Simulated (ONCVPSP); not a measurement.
**How hard is this Ho (Z = 67) ONCV potential?**

* Element: holmium (Ho)
* Generator: ONCVPSP 4.0.1
* Type: optimised norm-conserving Vanderbilt (ONCV)
* Functional: PBE
* Relativity: scalar-relativistic
* Frozen core: [Kr] 4d10 5s2
* Valence charge: 19
* Reference configuration: 4f11 5p6 6s2
* Partial waves: 6s: rc 3.20 bohr, ncon 3, nbas 8, qcut 1.6 1/bohr, 2 projectors, debl 1.6 Ha; 5p: rc 1.40 bohr, ncon 5, nbas 8, qcut 6.3 1/bohr, 2 projectors, debl 2.5 Ha; d scattering state at 0.23 Ha: rc 3.50 bohr, ncon 4, nbas 7, qcut 2.4 1/bohr, 1 projector; 4f: rc 1.10 bohr, ncon 4, nbas 9, qcut 16.7 1/bohr, local
* Local potential: the f channel
* Core correction: Teter function, fcfact 3.75, rcfact 1.45

In the d channel the program set the typed energies aside and used -0.038 Ha.

Problem. For each optimised wave give the share of its norm inside rc, the residual kinetic energy above qcut (Ha) and the cutoffs (Ha) for errors of 10, 1, 0.1 and 0.01 mHa per electron.

Solution.

```
         wave  norm inside rc  residual KE  10 mHa  1 mHa  0.1 mHa     0.01 mHa
           6s           0.299      2.8e-03     0.7    2.5     17.1         30.2
s projector 2           0.189      2.0e-01     5.7   22.0     30.6         55.2
           5p           0.456      2.5e-03    16.0   24.2     70.4         87.7
p projector 2           0.067      2.2e-03    13.5   39.1    119.3        137.2
d projector 1           0.577      2.1e-02     3.9   12.2     14.5         19.7
           4f           0.777      7.4e-05    98.9  113.3    128.6  not reached
```

The occupied waves need 113 Ha and 129 Ha for 1 and 0.1 mHa. Note: ghosts flagged at negative energy: s at -681.0 eV, s at -148.1 eV, p at -163.1 eV, d at -2073.9 eV, d at -47.6 eV; no localised positive-energy state flagged. A true bound ghost makes a file unfit for plane-wave use. Tests left out (the all-electron energies of this program are off by 10 to 40 meV for near-neutral 4f atoms).

Timing: the ONCVPSP run behind this took 5.2 s of wall time on one thread (processor not recorded).
